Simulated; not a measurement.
PBE against PBE0 for Cl3H5Si3, multiplicity 1. Each level is taken at its own relaxed geometries (where no basis is named, def2-TZVP; DFT functionals carry a dispersion term only where D3 is named).

The structure compared is the lowest at PBE0 among those that both levels reach and that pass the checks made (modes over 15 cm⁻¹, clear bonding, no singlet with degenerate open orbitals and, where defined, T1 under 0.022 for singlets or 0.03 for open shells and <S²> within 0.1 of the pure value). Its geometry at PBE0:

```xyz
11

Cl     2.1255     0.6254    -1.9276
Si     1.8221     0.4632     0.0898
Si    -0.0452    -0.8631     0.5272
Si    -1.9524     0.0788    -0.4538
Cl     1.5514     2.3472     0.8418
Cl     3.5209    -0.3114     0.9236
H     -0.1836    -0.9535     2.0060
H      0.2373    -2.2159    -0.0244
H     -3.1316    -0.7793    -0.1648
H     -2.1826     1.4353     0.1060
H     -1.7618     0.1733    -1.9238
```
Charge 0, spin multiplicity 1.

| quantity | PBE | PBE0 | PBE − PBE0 |
|---|---|---|---|
| Cl[SiH2][SiH](Cl)[SiH2]Cl (C1) above [SiH3][SiH2][Si](Cl)(Cl)Cl (Cs) (kcal/mol) | 6.0 | 5.5 | +0.5 |
| [SiH3][Si](Cl)(Cl)[SiH2]Cl (C1) above [SiH3][SiH2][Si](Cl)(Cl)Cl (Cs) (kcal/mol) | 3.8 | 3.7 | +0.1 |
| Cl[SiH2][SiH2][SiH](Cl)Cl (C1) above [SiH3][SiH2][Si](Cl)(Cl)Cl (Cs) (kcal/mol) | 3.0 | 2.6 | +0.3 |
| [SiH3][Si@H](Cl)[SiH](Cl)Cl (C1) above [SiH3][SiH2][Si](Cl)(Cl)Cl (Cs) (kcal/mol) | 3.4 | 3.2 | +0.2 |
| mean Cl–Si bond (Å) | 2.064 | 2.046 | +0.018 |
| mean Si–H bond (Å) | 1.496 | 1.487 | +0.009 |
| mean Si–Si bond (Å) | 2.347 | 2.337 | +0.010 |
| highest mode (cm⁻¹) | 2183 | 2243 | -60 |
| harmonic zero-point energy (kcal/mol) | 29.03 | 30.01 | -0.98 |

Energy differences are electronic, without zero-point terms. The ab initio and DFT runs are restricted. Only some starts were tried; other isomers or loose complexes may lie lower. Modes are matched by rank, not by symmetry. 

PBE0 is itself an approximate functional, so these are differences between two approximations. Differences are taken before rounding.
Bonds are judged by distance (1.2 times the sum of covalent radii, 1.32 for bridging hydrogen, 1.5 where pieces are held stiffly; atoms across a flat four-ring of two O, N, S or halogen bridges, and doubly bridged s-block atoms, are not joined).
